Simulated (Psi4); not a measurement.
Someone meant to run MP2/STO-3G in Psi4 1.11 on C4H5Si (SMILES [C]1=CC=C[SiH2]1), doublet (typed; the unrestricted solution is spin-contaminated), geometry from GFN2-xTB.

Psi4 was given this input:
```
memory 2 GB

molecule {
0 2
C 
C  1 1.321309
C  2 1.470521 1 114.508737
C  3 1.337813 2 116.116905 1 0.000000
Si 1 1.878660 2 112.082194 3 -0.000000
H  2 1.079694 1 126.006225 5 -179.999999
H  3 1.082388 4 124.753114 5 180.000000
H  4 1.077859 3 121.977643 7 -0.000000
H  5 1.460015 1 113.185199 2 -114.096042
H  5 1.460015 9 114.098189 1 131.357478
}

set {
  basis sto-3g
  reference uhf
  docc [22, 1]
}

energy('mp2')
print_variables()
```

The log (banner, timings and long lists left out):

```
    SCF Algorithm Type (re)set to DF.

   => Loading Basis Set <=

    Name: STO-3G
    Role: ORBITAL
    Keyword: BASIS

Traceback (most recent call last):
  File "psi4", line 375, in <module>
  File "<string>", line 32, in <module>
  File "site-packages/psi4/driver/driver.py", line 533, in energy
  File "site-packages/psi4/driver/procrouting/proc.py", line 167, in select_mp2
  File "site-packages/psi4/driver/procrouting/proc.py", line 4366, in run_dfmp2
  File "site-packages/psi4/driver/procrouting/proc.py", line 1939, in scf_helper
  File "site-packages/psi4/driver/procrouting/proc.py", line 1442, in scf_wavefunction_factory

RuntimeError:
Fatal Error: Input DOCC array has the wrong dimensions
The most recent 5 function calls were:

psi::PsiException::PsiException(std::__cxx11::basic_string<char, std::char_traits<char>, std::allocator<char> >, char const*, int)

Printing out the relevant lines from the Psithon --> Python processed input file:
    """)
    core.IO.set_default_namespace("")
    core.set_global_option("BASIS", "sto-3g")
    core.set_global_option("REFERENCE", "uhf")
    core.set_global_option("DOCC", [22, 1])
--> energy('mp2')
    print_variables()

!----------------------------------------------------------------------------------!
!                                                                                  !
! Fatal Error: Input DOCC array has the wrong dimensions                           !
! The most recent 5 function calls were:                                           !
! psi::PsiException::PsiException(std::__cxx11::basic_string<char,                 !
!     std::char_traits<char>, std::allocator<char> >, char const*, int)            !
!                                                                                  !
!----------------------------------------------------------------------------------!
```

What went wrong, and how is it mended?

docc doesn't fit the electrons and irreps. The program stops before any SCF cycle: `Fatal Error: Input DOCC array has the wrong dimensions`. Mend: drop docc.
```diff
   reference uhf
-  docc [22, 1]
 }
```
The mended run converges to -438.24850 Eh.
